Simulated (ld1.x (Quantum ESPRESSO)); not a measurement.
Building the TM potential for copper (Cu) (BP86, fully relativistic).

The input file (ld1.x (Quantum ESPRESSO) 7.5):

```
&input
   title='Cu', zed=29., rel=2, dft='BP', iswitch=3,
   config='[Ar] 3d10 4s1 4p0', rel_dist='average',
   nld=5, rlderiv=0.90, eminld=-10.0, emaxld=5.0, deld=0.04
 /
 &inputp
   pseudotype=2, tm=.true., lloc=2,
   nlcc=.false.,
   file_pseudopw='Cu.UPF', file_wfcaegen='ae.wfc', file_wfcncgen='nc.wfc', file_beta='beta', file_chi='chi'
 /
3
3S  1  0   2.00   0.00  0.65  0.65  0.0
3P  2  1   6.00   0.00  0.70  0.70  0.0
3D  3  2  10.00   0.00  0.80  0.80  0.0
 &test
   configts(1)='3s2 3p6 3d10 4s1 4p0'
 /
```

Command:

```bash
ld1.x < Cu.in > Cu.out
```

Resulting log (shortened: banner, matrices, multipoles, cross overlaps and the repeated all-electron block are left out):

```
Program LD1 v.7.5
     --------------------------- All-electron run ----------------------------

     Cu
     dirac relativistic calculation

     atomic number is 29.00
     dft =BP   lsd =0 sic =0 latt =0  beta=0.20 tr2=1.0E-14
     Exchange-correlation= BP
                           (   1   1   1   1   0   0   0)
     mesh =1199 r(mesh) = 100.25372 a.u. xmin = -7.00 dx = 0.01250
     1 Ry =  13.60569312 eV, c = 137.03599908

     n l j   nl                  e(Ry)          e(Ha)          e(eV)
     Spin orbit split results
     1 0 0.5 1S 1( 2.00)      -650.5966      -325.2983     -8851.8171
     2 0 0.5 2S 1( 2.00)       -78.1001       -39.0500     -1062.6056
     2 1 0.5 2P 1( 2.00)       -68.4161       -34.2080      -930.8480
     2 1 1.5 2P 1( 4.00)       -66.9088       -33.4544      -910.3408
     3 0 0.5 3S 1( 2.00)        -8.4376        -4.2188      -114.7994
     3 1 0.5 3P 1( 2.00)        -5.4387        -2.7194       -73.9977
     3 1 1.5 3P 1( 4.00)        -5.2487        -2.6244       -71.4127
     3 2 1.5 3D 1( 4.00)        -0.3945        -0.1973        -5.3680
     3 2 2.5 3D 1( 6.00)        -0.3747        -0.1873        -5.0977
     4 0 0.5 4S 1( 1.00)        -0.3526        -0.1763        -4.7977
     4 1 0.5 4P 1( 0.00)        -0.0579        -0.0289        -0.7873
     4 1 1.5 4P 1( 0.00)        -0.0550        -0.0275        -0.7486
     Averaged results
     1 0     1S 1( 2.00)      -650.5966      -325.2983     -8851.8171
     2 0     2S 1( 2.00)       -78.1001       -39.0500     -1062.6056
     2 1     2P 1( 6.00)       -67.4112       -33.7056      -917.1765
     3 0     3S 1( 2.00)        -8.4376        -4.2188      -114.7994
     3 1     3P 1( 6.00)        -5.3121        -2.6560       -72.2744
     3 2     3D 1(10.00)        -0.3826        -0.1913        -5.2058
     4 0     4S 1( 1.00)        -0.3526        -0.1763        -4.7977
     4 1     4P 1( 0.00)        -0.0560        -0.0280        -0.7615

     final scf error:  9.2E-15 reached in  38 iterations

     Etot =   -3310.835406 Ry,   -1655.417703 Ha,  -45046.210520 eV

     Ekin =    3368.193534 Ry,    1684.096767 Ha,   45826.607598 eV
     Encl =   -7979.366893 Ry,   -3989.683446 Ha, -108564.817258 eV
     Eh   =    1436.559790 Ry,     718.279895 Ha,   19545.391656 eV
     Exc  =    -136.221837 Ry,     -68.110919 Ha,   -1853.392515 eV

     normalization and overlap integrals

     s(1S/1S) =  1.000000  <r> =   0.0521  <r2> =    0.0037  r(max) =   0.0341
     s(2S/2S) =  1.000000  <r> =   0.2349  <r2> =    0.0652  r(max) =   0.1960
     s(2P/2P) =  1.000000  <r> =   0.2041  <r2> =    0.0512  r(max) =   0.1565
     s(2P/2P) =  1.000000  <r> =   0.2074  <r2> =    0.0528  r(max) =   0.1585
     s(3S/3S) =  1.000000  <r> =   0.7117  <r2> =    0.5862  r(max) =   0.6112
     s(3P/3P) =  1.000000  <r> =   0.7420  <r2> =    0.6522  r(max) =   0.6112
     s(3P/3P) =  1.000000  <r> =   0.7529  <r2> =    0.6715  r(max) =   0.6189
     s(3D/3D) =  1.000000  <r> =   1.0402  <r2> =    1.5492  r(max) =   0.6036
     s(3D/3D) =  1.000000  <r> =   1.0532  <r2> =    1.5951  r(max) =   0.6036
     s(4S/4S) =  1.000000  <r> =   2.9063  <r2> =    9.9651  r(max) =   2.2710
     s(4P/4P) =  1.000000  <r> =   4.9461  <r2> =   30.7267  r(max) =   3.4736
     s(4P/4P) =  1.000000  <r> =   5.0442  <r2> =   31.9768  r(max) =   3.5616

     ------------------------ End of All-electron run ------------------------

     --------------------- Generating NC pseudopotential ---------------------

      Generating local pot.: lloc=2, j= 1.50, matching radius rcloc =   0.8000

      Generating local pot.: lloc=2, j= 2.50, matching radius rcloc =   0.8000

     Fully relativistic calculation: |psi|^2

     Wfc 3S LC norm =  0.99954434 SC norm =  0.00043393 missing  0.00002173

     Wfc 3P LC norm =  0.99959234 SC norm =  0.00040455 missing  0.00000312

     Wfc 3P LC norm =  0.99960164 SC norm =  0.00036178 missing  0.00003658

      Wfc   3S  rcut= 0.643  Using Troullier-Martins method

      Wfc   3P  rcut= 0.693  Using Troullier-Martins method

      Wfc   3P  rcut= 0.693  Using Troullier-Martins method

     ------------------- End of pseudopotential generation -------------------

     Computing logarithmic derivative in   0.89492
     Message from routine run_pseudo:
     Warning: convergence not achieved
     Computing logarithmic derivative in   0.89492
     Computing the partial wave expansion
     R is outside the sphere for l=    0 j= 0.50
     R is outside the sphere for l=    1 j= 0.50
     R is outside the sphere for l=    1 j= 1.50
       no projector for channel:   2
       no projector for channel:   2

     ---------------------- Testing the pseudopotential ----------------------

     Cu
     dirac relativistic calculation

     atomic number is 29.00   valence charge is 19.00
     dft =BP   lsd =0 sic =0 latt =0  beta=0.20 tr2=1.0E-14
     mesh =1199 r(mesh) = 100.25372 xmin = -7.00 dx = 0.01250

     n l  j  nl             e AE (Ry)       e PS (Ry)    De AE-PS (Ry)
     1 0 0.5 3S   1( 2.00)       -8.43760       -8.43801        0.00041
     2 1 0.5 3P   1( 2.00)       -5.43873       -5.43857       -0.00016
     2 1 1.5 3P   1( 4.00)       -5.24874       -5.24917        0.00043
     3 2 1.5 3D   1( 4.00)       -0.39454       -0.38252       -0.01201  !
     3 2 2.5 3D   1( 6.00)       -0.37468       -0.38252        0.00785  !
     2 0 0.5 4S   1( 1.00)       -0.35263       -0.37725        0.02462  !
     3 1 0.5 4P   1( 0.00)       -0.05786       -0.05789        0.00003
     3 1 1.5 4P   1( 0.00)       -0.05502       -0.05508        0.00006

     eps = 1.9E-13  iter =201

     Etot =   -3310.835406 Ry,   -1655.417703 Ha,  -45046.210520 eV
     Etotps =  -393.900496 Ry,    -196.950248 Ha,   -5359.289265 eV

     Ekin =     244.179252 Ry,     122.089626 Ha,    3322.227969 eV
     Encl =   -1007.062287 Ry,    -503.531144 Ha,  -13701.780435 eV
     Ehrt =     352.457733 Ry,     176.228867 Ha,    4795.431760 eV
     Ecxc =     -38.029688 Ry,     -19.014844 Ha,    -517.420263 eV
     Epseu=      54.554494 Ry,      27.277247 Ha,     742.251703 eV

     ---------------------- End of pseudopotential test ----------------------
```

Generation and configuration tests took about 4.4 s on one core of a shared server CPU.

Transferability test of the new file with ld1.x, input:

```
&input
   title='Cu', zed=29., rel=2, dft='BP', iswitch=2,
   config='[Ar] 3d10 4s1 4p0', rel_dist='average'
 /
 &test
   file_pseudo='Cu.UPF', nconf=8,
   configts(1)='3s2 3p6 3d10 4s1 4p0',
   configts(2)='3s2 3p6 3d10 4s0 4p0',
   configts(3)='3s2 3p6 3d9 4s0 4p0',
   configts(4)='3s2 3p6 3d8 4s0 4p0',
   configts(5)='3s2 3p6 3d10 4s0.5 4p0',
   configts(6)='3s1 3p6 3d10 4s1 4p0',
   configts(7)='3s2 3p6 3d9 4s1 4p0',
   configts(8)='3s2 3p6 3d9 4s2 4p0'
 /
```

```bash
ld1.x < Cu.test.in > Cu.test.out
```

Pseudopotential blocks of its output, shortened (energy terms left out; the distinct warnings before each block abridged to one line each):

```
     Warning: convergence not achieved
     ---------------------- Testing the pseudopotential ----------------------

     n l  j  nl             e AE (Ry)       e PS (Ry)    De AE-PS (Ry)
     1 0 0.5 3S   1( 2.00)       -8.43760       -8.43801        0.00041
     2 1 0.5 3P   1( 2.00)       -5.43873       -5.43857       -0.00016
     2 1 1.5 3P   1( 4.00)       -5.24874       -5.24917        0.00043
     3 2 1.5 3D   1( 4.00)       -0.39454       -0.38252       -0.01201  !
     3 2 2.5 3D   1( 6.00)       -0.37468       -0.38252        0.00785  !
     2 0 0.5 4S   1( 1.00)       -0.35263       -0.37725        0.02462  !
     3 1 0.5 4P   1( 0.00)       -0.05786       -0.05789        0.00003
     3 1 1.5 4P   1( 0.00)       -0.05502       -0.05508        0.00006

     eps = 2.9E-12  iter =201

     Etot =   -3310.835406 Ry,   -1655.417703 Ha,  -45046.210520 eV
     Etotps =  -393.900496 Ry,    -196.950248 Ha,   -5359.289265 eV

     ---------------------- End of pseudopotential test ----------------------

          Warning: convergence not achieved
     ---------------------- Testing the pseudopotential ----------------------

     n l  j  nl             e AE (Ry)       e PS (Ry)    De AE-PS (Ry)
     1 0 0.5 3S   1( 2.00)       -9.06703       -9.08770        0.02067  !
     2 1 0.5 3P   1( 2.00)       -6.07025       -6.09070        0.02045  !
     2 1 1.5 3P   1( 4.00)       -5.88094       -5.90185        0.02091  !
     3 2 1.5 3D   1( 4.00)       -1.02487       -1.03274        0.00788  !
     3 2 2.5 3D   1( 6.00)       -1.00478       -1.03274        0.02796  !
     2 0 0.5 4S   1( 0.00)       -0.87672       -0.91976        0.04304  !
     3 1 0.5 4P   1( 0.00)       -0.47842       -0.48626        0.00784  !
     3 1 1.5 4P   1( 0.00)       -0.47142       -0.47925        0.00783  !

     eps = 1.7E-13  iter =201

     Etot =   -3310.225308 Ry,   -1655.112654 Ha,  -45037.909711 eV
     Etotps =  -393.257098 Ry,    -196.628549 Ha,   -5350.535396 eV
     dEtot_ae =       0.610098 Ry
     dEtot_ps =       0.643398 Ry,   Delta E=      -0.033299 Ry

     ---------------------- End of pseudopotential test ----------------------

          Warning: convergence not achieved
     ---------------------- Testing the pseudopotential ----------------------

     n l  j  nl             e AE (Ry)       e PS (Ry)    De AE-PS (Ry)
     1 0 0.5 3S   1( 2.00)      -10.31114      -10.34040        0.02926  !
     2 1 0.5 3P   1( 2.00)       -7.30584       -7.33484        0.02901  !
     2 1 1.5 3P   1( 4.00)       -7.11437       -7.14378        0.02940  !
     3 2 1.5 3D   1( 3.60)       -2.19703       -2.21127        0.01424  !
     3 2 2.5 3D   1( 5.40)       -2.17494       -2.21127        0.03633  !
     2 0 0.5 4S   1( 0.00)       -1.63084       -1.70637        0.07553  !
     3 1 0.5 4P   1( 0.00)       -1.11578       -1.12699        0.01121  !
     3 1 1.5 4P   1( 0.00)       -1.10291       -1.11416        0.01126  !

     eps = 4.8E-12  iter =201

     Etot =   -3308.649781 Ry,   -1654.324890 Ha,  -45016.473569 eV
     Etotps =  -391.657736 Ry,    -195.828868 Ha,   -5328.774962 eV
     dEtot_ae =       2.185626 Ry
     dEtot_ps =       2.242760 Ry,   Delta E=      -0.057134 Ry

     ---------------------- End of pseudopotential test ----------------------

          Warning: convergence not achieved
     ---------------------- Testing the pseudopotential ----------------------

     n l  j  nl             e AE (Ry)       e PS (Ry)    De AE-PS (Ry)
     1 0 0.5 3S   1( 2.00)      -11.80932      -11.84599        0.03667  !
     2 1 0.5 3P   1( 2.00)       -8.79074       -8.82729        0.03655  !
     2 1 1.5 3P   1( 4.00)       -8.59545       -8.63232        0.03687  !
     3 2 1.5 3D   1( 3.20)       -3.61372       -3.63284        0.01912  !
     3 2 2.5 3D   1( 4.80)       -3.58950       -3.63284        0.04334  !
     2 0 0.5 4S   1( 0.00)       -2.51065       -2.65022        0.13957  !
     3 1 0.5 4P   1( 0.00)       -1.89345       -1.90820        0.01475  !
     3 1 1.5 4P   1( 0.00)       -1.87424       -1.88915        0.01491  !

     eps = 2.6E-12  iter =201

     Etot =   -3305.776574 Ry,   -1652.888287 Ha,  -44977.381605 eV
     Etotps =  -388.753832 Ry,    -194.376916 Ha,   -5289.265345 eV
     dEtot_ae =       5.058832 Ry
     dEtot_ps =       5.146663 Ry,   Delta E=      -0.087831 Ry

     ---------------------- End of pseudopotential test ----------------------

          Warning: convergence not achieved
     ---------------------- Testing the pseudopotential ----------------------

     n l  j  nl             e AE (Ry)       e PS (Ry)    De AE-PS (Ry)
     1 0 0.5 3S   1( 2.00)       -8.73744       -8.74705        0.00961  !
     2 1 0.5 3P   1( 2.00)       -5.73955       -5.74879        0.00924  !
     2 1 1.5 3P   1( 4.00)       -5.54987       -5.55965        0.00978  !
     3 2 1.5 3D   1( 4.00)       -0.69541       -0.69255       -0.00285
     3 2 2.5 3D   1( 6.00)       -0.67545       -0.69255        0.01710  !
     2 0 0.5 4S   1( 0.50)       -0.60773       -0.64079        0.03306  !
     3 1 0.5 4P   1( 0.00)       -0.25780       -0.26095        0.00315
     3 1 1.5 4P   1( 0.00)       -0.25285       -0.25600        0.00315

     eps = 2.0E-13  iter =201

     Etot =   -3310.596164 Ry,   -1655.298082 Ha,  -45042.955455 eV
     Etotps =  -393.646863 Ry,    -196.823432 Ha,   -5355.838417 eV
     dEtot_ae =       0.239243 Ry
     dEtot_ps =       0.253633 Ry,   Delta E=      -0.014390 Ry

     ---------------------- End of pseudopotential test ----------------------

          ---------------------- Testing the pseudopotential ----------------------

     n l  j  nl             e AE (Ry)       e PS (Ry)    De AE-PS (Ry)
     1 0 0.5 3S   1( 1.00)       -9.60968       -9.59669       -0.01300  !
     2 1 0.5 3P   1( 2.00)       -6.60237       -6.58692       -0.01545  !
     2 1 1.5 3P   1( 4.00)       -6.40940       -6.39498       -0.01443  !
     3 2 1.5 3D   1( 4.00)       -1.48243       -1.45980       -0.02263  !
     3 2 2.5 3D   1( 6.00)       -1.46017       -1.45980       -0.00037
     2 0 0.5 4S   1( 1.00)       -1.01968       -1.06808        0.04840  !
     3 1 0.5 4P   1( 0.00)       -0.57983       -0.57686       -0.00298
     3 1 1.5 4P   1( 0.00)       -0.57109       -0.56825       -0.00284

     eps = 9.6E-15  iter =146

     Etot =   -3301.842268 Ry,   -1650.921134 Ha,  -44923.852633 eV
     Etotps =  -384.912228 Ry,    -192.456114 Ha,   -5236.997659 eV
     dEtot_ae =       8.993139 Ry
     dEtot_ps =       8.988267 Ry,   Delta E=       0.004872 Ry

     ---------------------- End of pseudopotential test ----------------------

          Warning: convergence not achieved
     ---------------------- Testing the pseudopotential ----------------------

     n l  j  nl             e AE (Ry)       e PS (Ry)    De AE-PS (Ry)
     1 0 0.5 3S   1( 2.00)       -9.51658       -9.50759       -0.00899  !
     2 1 0.5 3P   1( 2.00)       -6.51051       -6.50049       -0.01002  !
     2 1 1.5 3P   1( 4.00)       -6.31866       -6.30944       -0.00922  !
     3 2 1.5 3D   1( 3.60)       -1.41125       -1.38833       -0.02291  !
     3 2 2.5 3D   1( 5.40)       -1.38945       -1.38833       -0.00112
     2 0 0.5 4S   1( 1.00)       -1.01371       -1.06164        0.04792  !
     3 1 0.5 4P   1( 0.00)       -0.57814       -0.57567       -0.00247
     3 1 1.5 4P   1( 0.00)       -0.56953       -0.56718       -0.00235

     eps = 1.2E-12  iter =201

     Etot =   -3309.971969 Ry,   -1654.985985 Ha,  -45034.462861 eV
     Etotps =  -393.040467 Ry,    -196.520234 Ha,   -5347.587981 eV
     dEtot_ae =       0.863437 Ry
     dEtot_ps =       0.860029 Ry,   Delta E=       0.003408 Ry

     ---------------------- End of pseudopotential test ----------------------

          ---------------------- Testing the pseudopotential ----------------------

     n l  j  nl             e AE (Ry)       e PS (Ry)    De AE-PS (Ry)
     1 0 0.5 3S   1( 2.00)       -8.82494       -8.78849       -0.03645  !
     2 1 0.5 3P   1( 2.00)       -5.81807       -5.77998       -0.03809  !
     2 1 1.5 3P   1( 4.00)       -5.62589       -5.58881       -0.03708  !
     3 2 1.5 3D   1( 3.60)       -0.72342       -0.67352       -0.04991  !
     3 2 2.5 3D   1( 5.40)       -0.70181       -0.67352       -0.02830  !
     2 0 0.5 4S   1( 2.00)       -0.44034       -0.46674        0.02639  !
     3 1 0.5 4P   1( 0.00)       -0.09558       -0.08797       -0.00761  !
     3 1 1.5 4P   1( 0.00)       -0.09120       -0.08385       -0.00735  !

     eps = 7.7E-15  iter =191

     Etot =   -3310.692637 Ry,   -1655.346318 Ha,  -45044.268039 eV
     Etotps =  -393.798041 Ry,    -196.899020 Ha,   -5357.895294 eV
     dEtot_ae =       0.142770 Ry
     dEtot_ps =       0.102455 Ry,   Delta E=       0.040315 Ry

     ---------------------- End of pseudopotential test ----------------------
```
